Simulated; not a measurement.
Method: PBE0-D3(BJ)/def2-SVP // PBE-D3(BJ)/def2-SVP. Gas-phase values, no solvent.

Reference species: cubic cage (HSiO1.5)7(ethylSiO1.5) (neutral, multiplicity 1).

| Quantity | Result |
|---|---|
| dipole moment | 1.18 D |
| HOMO–LUMO gap | 9.35 eV |
| LUMO | 0.51 eV |

After one change: the dipole moment stays essentially unchanged; the HOMO–LUMO gap rises by 0.04 eV; the LUMO goes up by 0.05 eV.

Question: Which change was made? The new species is one of these.
A) cubic cage (HSiO1.5)7(phenylSiO1.5)
B) cubic cage (HSiO1.5)7(vinylSiO1.5)
C) cubic cage (HSiO1.5)7(methylSiO1.5)
D) cubic cage (HSiO1.5)7(trifluoromethylSiO1.5)

Answer: C, cubic cage (HSiO1.5)7(methylSiO1.5)
